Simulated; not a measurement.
Es+, 98 electrons, occupied as [Rn] 5f11 7s1.

All-electron calculation, Dirac Kohn-Sham, XLYP, spin-unpolarised, spherical densities, finite nucleus; open shells fill j = l - 1/2 first; Fermi nuclear charge, rms radius 5.85 fm (estimated from 0.836 A^(1/3) + 0.57 fm). Program: a radial shooting solver on a logarithmic mesh with Libxc functionals.

Energy parts (eV):
| part | energy |
|---|---|
| total | -924436.21 |
| kinetic | 1181490.35 |
| electron-nucleus | -2431521.97 |
| Hartree | 340639.15 |
| exchange-correlation | -15043.74 |

Orbitals (lengths in bohr, moments of r in powers of bohr; <r^-3> diverges for s and p1/2; r(90%) holds 90 % of the orbital's charge):
| orbital | occ. | eigenvalue (eV) | <1/r> | <r^2> | r(90%) | <r^-3> |
|---|---|---|---|---|---|---|
| 1s1/2 | 2 | -138611.3 | 140.6 | 0.0002116 | 0.0228 | - |
| 2s1/2 | 2 | -26642.41 | 36.19 | 0.003075 | 0.0801 | - |
| 2p1/2 | 2 | -25796.24 | 36.24 | 0.002077 | 0.0688 | - |
| 2p3/2 | 4 | -20245.49 | 24.83 | 0.003233 | 0.0838 | 46300 |
| 3s1/2 | 2 | -6882.880 | 13.04 | 0.01996 | 0.195 | - |
| 3p1/2 | 2 | -6487.216 | 12.97 | 0.01776 | 0.187 | - |
| 3p3/2 | 4 | -5183.879 | 9.941 | 0.02379 | 0.214 | 11860 |
| 3d3/2 | 4 | -4558.539 | 9.845 | 0.01768 | 0.191 | 2128 |
| 3d5/2 | 6 | -4306.147 | 9.284 | 0.01926 | 0.198 | 1563 |
| 4s1/2 | 2 | -1829.281 | 5.598 | 0.09117 | 0.407 | - |
| 4p1/2 | 2 | -1645.078 | 5.494 | 0.08996 | 0.407 | - |
| 4p3/2 | 4 | -1292.915 | 4.455 | 0.1158 | 0.461 | 3260 |
| 4d3/2 | 4 | -1001.091 | 4.282 | 0.1130 | 0.463 | 557.6 |
| 4d5/2 | 6 | -938.2188 | 4.084 | 0.1209 | 0.479 | 397.4 |
| 4f5/2 | 6 | -553.6614 | 3.843 | 0.1101 | 0.473 | 102.5 |
| 4f7/2 | 8 | -536.3129 | 3.769 | 0.1137 | 0.480 | 94.95 |
| 5s1/2 | 2 | -422.4565 | 2.537 | 0.3746 | 0.816 | - |
| 5p1/2 | 2 | -346.6872 | 2.427 | 0.3996 | 0.848 | - |
| 5p3/2 | 4 | -256.2740 | 2.029 | 0.5154 | 0.963 | 831.7 |
| 5d3/2 | 4 | -145.1636 | 1.809 | 0.6270 | 1.08 | 121.4 |
| 5d5/2 | 6 | -131.7649 | 1.729 | 0.6752 | 1.12 | 84.82 |
| 6s1/2 | 2 | -64.0789 | 1.051 | 1.838 | 1.83 | - |
| 6p1/2 | 2 | -41.7362 | 0.9292 | 2.313 | 2.07 | - |
| 6p3/2 | 4 | -28.0169 | 0.7517 | 3.336 | 2.51 | 115.4 |
| 5f5/2 | 6 | -11.7991 | 1.189 | 1.620 | 1.85 | 11.15 |
| 5f7/2 | 5 | -10.0215 | 1.147 | 1.784 | 1.94 | 9.880 |
| 7s1/2 | 1 | -9.5440 | 0.3526 | 14.15 | 5.16 | - |
| 6d3/2 | 0 | -6.7472 | 0.4376 | 10.38 | 4.68 | 5.648 |
| 6d5/2 | 0 | -6.1646 | 0.4054 | 11.96 | 5.03 | 3.522 |
| 7p1/2 | 0 | -6.0704 | 0.2785 | 22.30 | 6.52 | - |
| 7p3/2 | 0 | -4.9880 | 0.2380 | 30.09 | 7.51 | 9.850 |

The highest occupied level is 7s1/2 at -9.544 eV. The density falls to 0.001 e/bohr^3 at r = 4.40 bohr. The electron density at the nucleus is 1.121e+07 e/bohr^3.

Run time: the calculation behind this took 2.8 s (wall time) on one thread (processor not recorded).
